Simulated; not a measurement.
All-electron atom: Tc I in [Ar] 3d10 4s2 4p4 4d7 5s2 (not the ground configuration). All-electron calculation, Dirac Kohn-Sham, PBE, spin-unpolarised, spherical densities, finite nucleus; open shells are shared between the two j in proportion to 2j + 1; Fermi nuclear charge, rms radius 4.4112 fm. Program: a radial shooting solver on a logarithmic mesh with Libxc functionals.

Unscreened Slater integrals over Kohn-Sham orbitals (cm^-1). Large and small components are both included. Empty in this configuration: 5p1/2.

\begin{tabular}{lr}
integral & value \\ \hline
F0(5s1/2,5s1/2) & 61559 \\
F0(5s1/2,4d5/2) & 75254 \\
G2(5s1/2,4d5/2) & 14132 \\
F0(5s1/2,4d3/2) & 75399 \\
G2(5s1/2,4d3/2) & 13770 \\
F0(5s1/2,4p3/2) & 78518 \\
G1(5s1/2,4p3/2) & 4765.2 \\
F0(5s1/2,5p1/2) & 50243 \\
G1(5s1/2,5p1/2) & 30041 \\
F0(4d5/2,4d5/2) & 122430 \\
F2(4d5/2,4d5/2) & 60227 \\
F4(4d5/2,4d5/2) & 39059 \\
F0(4d5/2,4d3/2) & 123130 \\
F2(4d5/2,4d3/2) & 60594 \\
G2(4d5/2,4d3/2) & 60573 \\
G4(4d5/2,4d3/2) & 39295 \\
F0(4d5/2,4p3/2) & 140790 \\
F2(4d5/2,4p3/2) & 67869 \\
G1(4d5/2,4p3/2) & 84306 \\
G3(4d5/2,4p3/2) & 51297 \\
F0(4d5/2,5p1/2) & 56374 \\
G3(4d5/2,5p1/2) & 5183.9 \\
F0(4d3/2,4d3/2) & 123840 \\
F2(4d3/2,4d3/2) & 60976 \\
F0(4d3/2,4p3/2) & 141830 \\
F2(4d3/2,4p3/2) & 68658 \\
G1(4d3/2,4p3/2) & 85545 \\
G3(4d3/2,4p3/2) & 52070 \\
F0(4d3/2,5p1/2) & 56436 \\
G1(4d3/2,5p1/2) & 6609.8 \\
F0(4p3/2,4p3/2) & 169370 \\
F2(4p3/2,4p3/2) & 88954 \\
F0(4p3/2,5p1/2) & 57749 \\
G2(4p3/2,5p1/2) & 2051.7 \\
F0(5p1/2,5p1/2) & 43571 \\
\end{tabular}

The calculation behind this took 0.19 s of wall time on one thread (processor not recorded).
